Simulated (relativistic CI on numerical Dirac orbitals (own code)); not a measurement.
# Line list: Electric-dipole lines, Md32+

Calculated at this level of theory: Dirac-Coulomb-Breit CI, separate exchange-only KLI orbitals for each configuration, model QED (radiative potential, 1s self-energy scaled to tabulated hydrogen-like ionisation energies), unscaled Slater integrals (own radial code, finite nucleus).

CI space (outside the closed core [Kr] 4d10 4f14): 5s2.5p6.5d, 5s2.5p6.5f, 5s2.5p5.5d2, 5s2.5p6.5g, 5s2.5p6.6s, 5s.5p6.5d2, 5s2.5p5.5d.5f, 5s2.5p6.6p, 5s2.5p5.5d.5g, 5s.5p6.5d.5f, 5s2.5p6.6d, 5s2.5p5.5d.6s, 5s.5p6.5d.5g, 5s2.5p6.6f, 5s2.5p5.5d.6p, 5s2.5p6.7s, 5s2.5p6.7p, 5s2.5p6.6g, 5s.5p6.5f.6s, 5p6.5d3, 5p5.5d4, 5p5.5d3.5f, 5p6.5d.5f2, 5p6.5f3, 5p5.5d2.5f2, 5p6.5f2.5g, 5p6.5f2.6s, 5p5.5d.5f3, 5s.5p6.5f2, 5s.5p5.5f3. Double excitations out of closed p, d and f shells are left out; levels of such configurations are missing from the list, as are those of other unlisted configurations, and high levels can miss mixing partners. These lack a partner that the ground configuration has and come out too high: 5s2.5p5.5d.5g, 5s2.5p5.5d.6s, 5s2.5p5.5d.6p, 5s2.5p6.6p, 5s2.5p6.6d.

```
λ vac (Å)                      Lower                        Upper   A (s⁻¹)        gf  Branching (%)
   34.570      5s2.5p6.5d 2D_3/2 [1]  5s2.5p5.5d.6s 2F°_5/2 [130]  1.77e+12  1.90e+00           99.9
   34.823      5s2.5p6.5d 2D_5/2 [2]  5s2.5p5.5d.6s 2F°_7/2 [145]  1.72e+12  2.50e+00          100.0
   45.563      5s2.5p6.5d 2D_3/2 [1]     5s2.5p5.5d2 2D°_3/2 [38]  5.57e+12  6.94e+00           99.6
   45.934      5s2.5p6.5d 2D_5/2 [2]     5s2.5p5.5d2 2P°_3/2 [46]  3.70e+12  4.68e+00           99.9
   46.003      5s2.5p6.5d 2D_3/2 [1]      5s2.5p6.6p 2P°_1/2 [37]  4.42e+12  2.81e+00           99.9
   46.111      5s2.5p6.5d 2D_5/2 [2]     5s2.5p5.5d2 2F°_7/2 [45]  3.76e+12  9.58e+00          100.0
   46.289      5s2.5p6.5d 2D_5/2 [2]     5s2.5p5.5d2 2D°_5/2 [44]  4.14e+12  7.98e+00          100.0
   48.469      5s2.5p6.5d 2D_3/2 [1]     5s2.5p5.5d2 4G°_5/2 [35]  1.31e+12  2.78e+00           99.9
   54.425    5s2.5p5.5d2 4D°_3/2 [3]      5s.5p6.5d2 4F_3/2 [119]  1.53e+12  2.72e+00           37.9
   54.593    5s2.5p5.5d2 4D°_1/2 [4]      5s.5p6.5d2 4F_3/2 [119]  1.31e+12  2.34e+00           32.4
   54.911   5s2.5p5.5d2 4F°_7/2 [10]      5s.5p6.5d2 4F_5/2 [141]  1.26e+12  3.43e+00           35.7
   54.954  5s2.5p5.5d2 2H°_11/2 [13]      5s.5p6.5d2 2G_9/2 [143]  1.22e+12  5.50e+00           40.3
   55.024    5s2.5p5.5d2 4G°_9/2 [9]      5s.5p6.5d2 4F_7/2 [139]  1.16e+12  4.21e+00           34.9
   55.176    5s2.5p5.5d2 2G°_7/2 [6]      5s.5p6.5d2 4F_5/2 [121]  9.82e+11  2.69e+00           37.6
   55.492  5s2.5p5.5d2 4G°_11/2 [22]      5s.5p6.5d2 4F_9/2 [155]  1.25e+12  5.77e+00           44.3
   61.962  5s2.5p5.5d2 2H°_11/2 [13]  5s2.5p5.5d.5f 2I_13/2 [116]  5.01e+11  4.04e+00           23.6
   63.030      5s2.5p6.5d 2D_3/2 [1]      5s2.5p6.5f 2F°_5/2 [32]  1.43e+12  5.11e+00           68.7
   63.742    5s2.5p5.5d2 4F°_5/2 [5]    5s2.5p5.5d.5f 4G_7/2 [72]  1.32e+12  6.42e+00           73.6
   64.210    5s2.5p5.5d2 2G°_7/2 [6]    5s2.5p5.5d.5f 2H_9/2 [71]  1.21e+12  7.46e+00           84.3
   64.442   5s2.5p5.5d2 2H°_9/2 [43]  5s2.5p5.5d.5f 2H_11/2 [216]  1.65e+12  1.23e+01           89.9
   64.520      5s2.5p6.5d 2D_3/2 [1]     5s2.5p5.5d2 2D°_5/2 [31]  9.83e+11  3.68e+00           49.5
   64.937    5s2.5p5.5d2 4D°_3/2 [3]    5s2.5p5.5d.5f 4F_5/2 [61]  1.08e+12  4.11e+00           88.1
   64.949    5s2.5p5.5d2 4G°_9/2 [9]   5s2.5p5.5d.5f 4H_11/2 [93]  9.74e+11  7.39e+00           78.9
   65.079   5s2.5p5.5d2 2G°_9/2 [19]  5s2.5p5.5d.5f 4G_11/2 [110]  1.32e+12  1.00e+01           74.1
   65.160  5s2.5p5.5d2 2H°_11/2 [13]   5s2.5p5.5d.5f 4H_13/2 [97]  1.14e+12  1.02e+01           84.2
   65.234    5s2.5p5.5d2 2P°_3/2 [7]    5s2.5p5.5d.5f 2D_5/2 [76]  9.96e+11  3.81e+00           74.9
   65.582    5s2.5p5.5d2 4D°_1/2 [4]    5s2.5p5.5d.5f 4F_3/2 [59]  8.67e+11  2.24e+00           83.5
   65.754   5s2.5p5.5d2 2F°_7/2 [16]   5s2.5p5.5d.5f 2G_9/2 [104]  7.49e+11  4.86e+00           57.2
   65.761   5s2.5p5.5d2 4F°_7/2 [10]    5s2.5p5.5d.5f 4G_9/2 [89]  6.62e+11  4.29e+00           59.5
   66.879   5s2.5p5.5d2 2F°_7/2 [47]   5s2.5p5.5d.5f 2G_9/2 [263]  1.68e+12  1.13e+01           51.0
   67.803   5s2.5p5.5d2 4F°_9/2 [26]  5s2.5p5.5d.5f 2H_11/2 [125]  1.43e+12  1.18e+01           63.2
   68.212  5s2.5p5.5d2 4G°_11/2 [22]  5s2.5p5.5d.5f 2I_13/2 [116]  1.62e+12  1.58e+01           76.4
   68.496   5s2.5p5.5d2 2G°_9/2 [48]  5s2.5p5.5d.5f 2I_11/2 [250]  1.66e+12  1.40e+01           79.4
   69.815      5s2.5p6.5d 2D_5/2 [2]      5s2.5p6.5f 2F°_7/2 [33]  1.39e+12  8.10e+00          100.0
   70.759      5s2.5p6.5d 2D_5/2 [2]      5s2.5p6.5f 2F°_5/2 [32]  6.52e+11  2.94e+00           31.3
   71.971    5s2.5p5.5d2 4D°_5/2 [8]    5s2.5p5.5d.5f 2F_7/2 [62]  5.02e+11  3.12e+00           77.1
   71.984      5s2.5p6.5d 2D_3/2 [1]     5s2.5p5.5d2 2P°_1/2 [24]  1.23e+12  1.92e+00          100.0
   72.054    5s2.5p5.5d2 4G°_9/2 [9]   5s2.5p5.5d.5f 2H_11/2 [67]  4.66e+11  4.35e+00           76.3
   72.273    5s2.5p6.5f 2F°_5/2 [32]   5s2.5p5.5d.5f 2G_7/2 [137]  1.65e+12  1.03e+01           73.0
   72.495   5s2.5p5.5d2 4F°_7/2 [10]    5s2.5p5.5d.5f 4G_9/2 [64]  4.31e+11  3.39e+00           67.0
   72.642      5s2.5p6.5d 2D_5/2 [2]     5s2.5p5.5d2 2D°_5/2 [31]  1.00e+12  4.76e+00           50.5
   72.805      5s2.5p6.5d 2D_5/2 [2]     5s2.5p5.5d2 2P°_3/2 [30]  1.18e+12  3.75e+00           99.8
   72.923    5s2.5p6.5f 2F°_7/2 [33]   5s2.5p5.5d.5f 2G_9/2 [138]  2.39e+12  1.90e+01           94.3
   74.042      5s2.5p6.5d 2D_3/2 [1]     5s2.5p5.5d2 2D°_3/2 [21]  1.08e+12  3.55e+00           99.8
   75.837      5s2.5p6.5d 2D_3/2 [1]     5s2.5p5.5d2 2F°_5/2 [20]  4.25e+11  2.20e+00           99.9
```

Terms are leading LS components. Brackets give the number of a level in order of energy, since labels repeat. The list gives strong lines, with weight on those to low levels, without lines whose two gauges differ by over a factor of 2.5, among the lowest 400 of 7543 levels, so that lines to higher ones, which can be the strongest, are missing. Levels whose partners in the same complex of configurations lie outside the list can be far off, and so can their lines. Rates are taken at the computed energies, electric ones in the length gauge.

At this charge energies of transitions that change n are usually good to better than 1 %, and those within a shell (Δn = 0) to a few per cent.

LS names give the leading component of a level, which can be under half, so a name can repeat, a term be missing and a line seem to break the LS rules.

Run time: the calculation behind this took 9.4 s on one thread of Intel Xeon 6975P-C (Granite Rapids). The host was shared with other jobs, which can slow a run.
